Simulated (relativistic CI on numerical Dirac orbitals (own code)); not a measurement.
# Ds¹³⁺: computed level list

Calculated at this level of theory: Dirac-Coulomb-Breit CI, orbitals from a KLI potential per configuration, QED by a radiative potential, unscaled Slater integrals (own radial code, finite nucleus).

CI space (outside the closed core [Xe] 4f14): 5d10 5f11 6s2 6p6, 5d10 5f13 6s2 6p4, 5d10 5f12 6s2 6p5, 5d10 5f13 6p6, 5d10 5f12 6s 6p6, 5d10 5f13 6s 6p5, 5d10 5f11 6s 6p6 6d, 5d10 5f12 6s2 6p4 7s, 5d10 5f10 6s2 6p6 6d, 5d10 5f12 6s 6p5 7s, 5d9 5f12 6s2 6p6, 5d10 5f12 6p6 7s, 5d10 5f11 6s 6p6 7s, 5d8 5f13 6s2 6p6, 5d9 5f13 6s 6p6, 5d10 5f11 6p6 7s2. Levels of other configurations are missing.

```csv
No.,Configuration,Term,J,E (cm⁻¹),%,Lifetime (s),jj configuration (%)
1,5f13 6p4(1D),2G°,9/2,0,49,,5f7/2^7 6p3/2^2 (100)
2,5f13 6p4(3P),4G°,11/2,687,71,1.82e+03,5f7/2^7 6p3/2^2 (100)
3,5f13 6p4(3P),2D°,3/2,5783,62,,5f7/2^7 6p3/2^2 (99)
4,5f13 6p4(1D),2F°,7/2,5853,46,1.13e+00,5f7/2^7 6p3/2^2 (97)
5,5f13 6p4(1D),2D°,5/2,12505,47,6.81e-01,5f7/2^7 6p3/2^2 (98)
6,5f13 6p4(1S),2F°,7/2,37069,72,3.83e-02,5f7/2^7 6p3/2^2 (96)
7,5f13 6p4(1D),2F°,5/2,43340,35,9.71e-04,5f5/2^5 5f7/2^8 6p3/2^2 (100)
8,5f13 6p4(3P),4D°,3/2,48176,49,1.12e-03,5f5/2^5 5f7/2^8 6p3/2^2 (99)
9,5f13 6p4(3P),4D°,1/2,49987,72,8.84e-04,5f5/2^5 5f7/2^8 6p3/2^2 (99)
10,5f13 6p4(3P),2G°,9/2,51871,40,4.80e-04,5f5/2^5 5f7/2^8 6p3/2^2 (99)
11,5f13 6p4(1D),2G°,7/2,54703,40,4.89e-04,5f5/2^5 5f7/2^8 6p3/2^2 (93)
12,5f13 6p4(1S),2F°,5/2,84937,71,5.89e-04,5f5/2^5 5f7/2^8 6p3/2^2 (98)
13,5f12(3H) 6p5,4H°,13/2,212406,69,1.14e-04,5f7/2^6 6p3/2^3 (97)
14,5f12(3H) 6p5,4G°,11/2,214860,46,9.71e-05,5f7/2^6 6p3/2^3 (94)
15,5f12(3H) 6p5,4I°,15/2,215060,97,6.15e-04,5f7/2^6 6p3/2^3 (96)
16,5f12(1G) 6p5,2G°,9/2,216645,53,1.33e-04,5f7/2^6 6p3/2^3 (98)
17,5f12(3F) 6p5,4G°,11/2,220629,54,2.42e-04,5f7/2^6 6p3/2^3 (98)
18,5f12(3F) 6p5,2D°,5/2,222286,46,8.87e-05,5f7/2^6 6p3/2^3 (99)
19,5f12(3F) 6p5,2F°,7/2,227000,38,7.01e-05,5f7/2^6 6p3/2^3 (96)
20,5f12(1D) 6p5,2P°,1/2,235374,56,6.36e-05,5f7/2^6 6p3/2^3 (97)
21,5f12(3H) 6p5,2G°,9/2,236704,60,1.13e-04,5f7/2^6 6p3/2^3 (94)
22,5f12(1D) 6p5,2F°,7/2,242252,58,1.63e-04,5f7/2^6 6p3/2^3 (93)
23,5f12(1D) 6p5,2P°,3/2,243129,33,6.28e-05,5f7/2^6 6p3/2^3 (91)
24,5f12(1D) 6p5,2D°,5/2,251340,50,1.30e-04,5f7/2^6 6p3/2^3 (88)
25,5f12(3H) 6p5,4H°,11/2,253273,53,1.38e-04,5f5/2^5 5f7/2^7 6p3/2^3 (98)
26,5f12(3H) 6p5,4G°,9/2,253955,47,1.23e-04,5f5/2^5 5f7/2^7 6p3/2^3 (99)
27,5f12(3H) 6p5,4I°,13/2,262096,66,1.92e-04,5f5/2^5 5f7/2^7 6p3/2^3 (98)
28,5f12(3F) 6p5,4D°,3/2,263424,51,8.72e-05,5f5/2^5 5f7/2^7 6p3/2^3 (98)
29,5f12(3H) 6p5,2G°,7/2,263721,42,8.60e-05,5f5/2^5 5f7/2^7 6p3/2^3 (98)
30,5f12(3H) 6p5,4G°,7/2,264872,30,9.25e-05,5f5/2^5 5f7/2^7 6p3/2^3 (96)
31,5f12(3F) 6p5,4F°,9/2,264979,29,9.62e-05,5f5/2^5 5f7/2^7 6p3/2^3 (95)
32,5f12(3F) 6p5,4D°,5/2,266216,37,5.86e-05,5f5/2^5 5f7/2^7 6p3/2^3 (97)
33,5f12(1G) 6p5,2F°,5/2,268691,25,9.75e-05,5f5/2^5 5f7/2^7 6p3/2^3 (93)
34,5f12(1G) 6p5,2H°,11/2,269385,49,8.70e-05,5f5/2^5 5f7/2^7 6p3/2^3 (95)
35,5f12(3F) 6p5,4G°,9/2,269601,46,9.58e-05,5f5/2^5 5f7/2^7 6p3/2^3 (95)
36,5f12(3P) 6p5,2S°,1/2,276763,44,1.09e-04,5f5/2^5 5f7/2^7 6p3/2^3 (95)
37,5f12(3F) 6p5,4F°,7/2,278509,34,1.12e-04,5f5/2^5 5f7/2^7 6p3/2^3 (95)
38,5f12(1S) 6p5,2P°,3/2,279887,27,7.76e-05,5f7/2^6 6p3/2^3 (78)
39,5f12(3P) 6p5,4S°,3/2,282631,30,6.10e-05,5f5/2^5 5f7/2^7 6p3/2^3 (75)
40,5f12(1I) 6p5,2I°,13/2,283719,70,8.74e-05,5f5/2^5 5f7/2^7 6p3/2^3 (99)
41,5f12(1I) 6p5,2I°,11/2,285391,62,7.06e-05,5f5/2^5 5f7/2^7 6p3/2^3 (93)
42,5f12(3P) 6p5,4D°,7/2,287267,39,9.23e-05,5f5/2^5 5f7/2^7 6p3/2^3 (86)
43,5f12(3F) 6p5,2F°,5/2,295152,36,8.02e-05,5f5/2^5 5f7/2^7 6p3/2^3 (86)
44,5f12(3P) 6p5,4D°,5/2,301415,52,8.60e-05,5f5/2^5 5f7/2^7 6p3/2^3 (99)
45,5f12(1I) 6p5,2K°,15/2,301544,97,1.86e-04,5f5/2^5 5f7/2^7 6p3/2^3 (96)
46,5f12(3H) 6p5,4H°,7/2,301602,35,9.00e-05,5f5/2^4 5f7/2^8 6p3/2^3 (90)
47,5f12(3H) 6p5,2H°,9/2,305542,33,6.51e-05,5f5/2^4 5f7/2^8 6p3/2^3 (89)
48,5f12(3P) 6p5,2D°,3/2,309828,52,5.15e-05,5f5/2^5 5f7/2^7 6p3/2^3 (86)
49,5f12(1I) 6p5,2H°,9/2,310940,90,5.39e-05,5f5/2^5 5f7/2^7 6p3/2^3 (92)
50,5f12(3H) 6p5,4G°,5/2,311514,70,5.85e-05,5f5/2^4 5f7/2^8 6p3/2^3 (98)
51,5f12(3F) 6p5,4D°,1/2,314713,42,5.22e-05,5f5/2^4 5f7/2^8 6p3/2^3 (77)
52,5f12(3H) 6p5,2I°,11/2,315883,48,6.42e-05,5f5/2^4 5f7/2^8 6p3/2^3 (95)
53,5f12(3P) 6p5,2P°,1/2,319485,74,5.14e-05,5f5/2^5 5f7/2^7 6p3/2^3 (80)
54,5f12(1D) 6p5,2P°,3/2,323924,41,8.03e-05,5f5/2^4 5f7/2^8 6p3/2^3 (83)
55,5f12(1D) 6p5,2F°,7/2,329262,44,4.10e-05,5f5/2^4 5f7/2^8 6p3/2^3 (92)
56,5f12(1D) 6p5,2D°,5/2,338451,46,5.33e-05,5f5/2^4 5f7/2^8 6p3/2^3 (88)
57,5f13 6p4(3P),4D°,7/2,373614,55,9.12e-07,5f7/2^7 6p1/2 6p3/2^3 (98)
58,5f13 6p4(3P),4G°,9/2,376619,42,9.03e-07,5f7/2^7 6p1/2 6p3/2^3 (99)
59,5f12(1S) 6p5,2P°,3/2,380186,69,2.49e-05,5f5/2^4 5f7/2^8 6p3/2^3 (90)
60,5f13 6p4(3P),2D°,5/2,380199,52,9.85e-07,5f7/2^7 6p1/2 6p3/2^3 (98)
61,5f13 6p4(1D),2F°,7/2,388776,58,1.15e-06,5f7/2^7 6p1/2 6p3/2^3 (95)
62,5f13 6p4(1D),2G°,9/2,389415,72,1.17e-06,5f7/2^7 6p1/2 6p3/2^3 (95)
63,5f13 6p4(1D),2H°,11/2,396144,69,1.18e-06,5f7/2^7 6p1/2 6p3/2^3 (96)
64,5f13 6p4(3P),2F°,5/2,404103,53,1.03e-06,5f7/2^7 6p1/2 6p3/2^3 (97)
65,5f13 6p4(1D),2P°,3/2,407582,58,1.13e-06,5f7/2^7 6p1/2 6p3/2^3 (96)
66,5f13 6p4(3P),4G°,5/2,411738,46,9.28e-07,5f5/2^5 5f7/2^8 6p1/2 6p3/2^3 (98)
67,5f13 6p4(3P),4G°,7/2,413475,46,1.09e-06,5f5/2^5 5f7/2^8 6p1/2 6p3/2^3 (97)
68,5f13 6p4(3P),4F°,3/2,420736,70,9.19e-07,5f5/2^5 5f7/2^8 6p1/2 6p3/2^3 (99)
69,5f13 6p4(1D),2F°,5/2,435078,55,1.13e-06,5f5/2^5 5f7/2^8 6p1/2 6p3/2^3 (97)
70,5f13 6p4(1D),2H°,9/2,435379,68,1.23e-06,5f5/2^5 5f7/2^8 6p1/2 6p3/2^3 (96)
```

Energies count from the lowest computed level; ° marks odd parity; lifetimes are radiative, by E1, M1, E2, M2 decay to levels of this space only; some are left blank where a channel outside the calculation adds to the decay or the decay crosses a small, uncertain gap. Percentages are summed over parent terms; the parents shown are those of the largest component, closed shells are left out there. Filled j subshells are mostly left out of the jj labels.

The mean weight of the leading LS term, summed over parents, in these 70 levels is 52 %, and that of the leading jj configuration (from the same eigenvectors) 94 %, so jj coupling describes them better and the LS labels are nominal.

At this charge transitions that keep the count of f electrons are usually good to a few per cent. Levels and lines within the n = 5 or 6 shells can be off by up to 10 % or somewhat more, and those that change n by about 2 %, since core polarisation is missing. Levels that differ in their count of f electrons can be misplaced by several ten thousand cm⁻¹, since the correlation energy of f electrons is missing or only estimated; rates across such gaps can be off by orders of magnitude. The computed lowest level isn't the tabulated ground level, which NIST ASD gives as 5f11 4I°15/2; for such ions that label comes from theory and may be the wrong one.

LS names give the leading component of a level, which can be under half, so a name can repeat, a term be missing and a line seem to break the LS rules.

Time and hardware: the run behind this took 7.2 s on one thread (processor not recorded).
